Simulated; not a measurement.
Reaction (redistribution): `P[SiH2]CCl` + `[SiH3]Br` → `[SiH3]P` + `ClC[SiH2]Br`

Gas-phase electronic energies from the program, PBE0-D4/def2-TZVP geometries. CCSD(T)/CBS adds triple-zeta CCSD(T) − MP2 to the extrapolated MP2 energy (def2 sets, frozen cores). This one scheme is used for every species. DFT in def2-TZVPP. B3LYP here is the variant with VWN-RPA as its local correlation; programs differ in this. For Br outer-core shells are correlated without core-valence functions, which leaves a few kJ/mol of doubt a bond. Scalar relativity is left out up to krypton. One conformer a species, not always the lowest.

**Question.** Is it downhill or uphill in electronic energy at CCSD(T)/CBS, and by how much? (An estimate is asked.)

**Answer.** The calculation gave: Nearly level: ΔE = 0.00 eV.

**Question.** What do these levels give: PBE0-D4, B3LYP-D4, B2PLYP, r2SCAN, PBE0, MP2/def2-TZVPP, CCSD(T)/def2-TZVPP, HF/def2-QZVPP, MP2/def2-QZVPP, SCS-MP2/def2-QZVPP, MP2/CBS(def2), CCSD/CBS(def2)? (Estimate.)

**Answer.** Computed: PBE0-D4 0.00, B3LYP-D4 0.00, B2PLYP -0.01, r2SCAN -0.01, PBE0 -0.01, MP2/def2-TZVPP 0.00, CCSD(T)/def2-TZVPP -0.01, HF/def2-QZVPP -0.01, MP2/def2-QZVPP 0.00, SCS-MP2/def2-QZVPP 0.00, MP2/CBS(def2) 0.00, CCSD/CBS(def2) -0.01 eV.

Largest T1 diagnostic among the species: 0.013.

Wall-clock times of runs on species here (5 to 10 atoms): PBE0-D4/def2-TZVPP single point (4 runs), 0.9 to 5 s each; PBE0-D4/def2-TZVP vibrational analysis (3 runs), 20 s to 3.4 min each. They ran on 2 to 4 threads of Arm Neoverse V1 (where recorded). Some hosts were shared, so the times are rough. The program was a development build.
